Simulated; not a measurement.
Reactions of `C[SiH](F)O[SiH2]O`.

Computed with an electronic-structure code on PBE0-D4/def2-TZVP structures; ΔE is electronic, products minus reactants. CBS: MP2 limit from def2 TZ/QZ plus the TZ coupled-cluster correction, frozen cores. This one scheme is used for every species. Functionals use def2-TZVPP. B3LYP here is the variant with VWN-RPA as its local correlation; programs differ in this. def2 core potentials past Kr. For Te outer-core shells are correlated without core-valence functions, which leaves a few kJ/mol of doubt a bond. Each species was taken in one conformer, which may not be the lowest.

| reaction | B3LYP-D4 (kJ/mol) | r2SCAN-D4 (kJ/mol) |
| --- | --- | --- |
| `C[SiH](F)O[SiH2]O` + `CO[SiH](O)O` → `CO[SiH](O)O[SiH2]O` + `C[SiH](O)F` | -1 | -1 |
| `C[SiH](F)O[SiH2]O` + H₂Te → `O[SiH2][TeH]` + `C[SiH](O)F` | 73 | 66 |
| `C[SiH](F)O[SiH2]O` + H₂S → `O[SiH2]S` + `C[SiH](O)F` | 67 | 59 |
| `C[SiH](F)O[SiH2]O` + `C=N[SiH2]C` → `C=N[SiH2][SiH2]O` + `CO[SiH](C)F` | 232 | 234 |

Question: Give the CCSD(T)/CBS values in the same order. (An estimate is asked.)

Answer: The calculation gave: -2, 67, 64, 242 kJ/mol.

Largest T1 diagnostic: 0.013, for `C=N[SiH2][SiH2]O`.

Wall times of runs on species here: PBE0-D4/def2-TZVP vibrational analysis (9 runs), 1.5 s to 3 min each. They ran on 2 to 4 threads of AMD EPYC 7571 or Arm Neoverse V1 (where recorded). Some shared hosts; development build.
